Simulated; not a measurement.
Calculated with an electronic-structure code (gas phase, PBE0-D4/def2-TZVP geometries, no zero-point term in ΔE). CBS: MP2 limit from def2 TZ/QZ plus the TZ coupled-cluster correction, frozen cores. DFT in def2-TZVPP. One conformer a species, not always the lowest.

`C[SiH](O)S[SiH3]` + `C#C[SiH2]O` → `O[SiH2]C#C[SiH3]` + `C[SiH](O)S`  (formal exchange of groups at the Si–S bond)

```tsv
level	ΔE (kJ/mol)	difference from CCSD(T)/CBS
r2SCAN0-D4	26.3	0.6
ωB97X-V	25.3	-0.4
revPBE	18.4	-7.3
BLYP	11.9	-13.8
r2SCAN	23.2	-2.5
r2SCAN0	25.1	-0.6
LC-ωPBE	25.4	-0.3
HF/def2-SVP	16.2	-9.5
MP2/def2-QZVPP	27.0	1.3
SCS-MP2/def2-QZVPP	23.2	-2.5
CCSD(T)/CBS	25.7	0
```

Largest T1 diagnostic among the species: 0.012.

From BLYP to BHLYP (50 % exact exchange), in def2-TZVPP and without D4, ΔE moves by +5.6 kJ/mol. At CCSD(T), def2-SVP lies −6.8 kJ/mol from the extrapolated value and def2-TZVPP −3.5 kJ/mol.

CCSD(T)/CBS has its own doubt, a few kJ/mol and more with outer-core shells, so smaller differences from it don't rank the levels.

Wall-clock times of runs on species here: PBE0-D4/def2-TZVP vibrational analysis (4 runs), 1.7 to 2.5 min each. They ran on 2 to 4 threads of various Arm Neoverse and Intel Xeon processors. Shared hosts; development build.
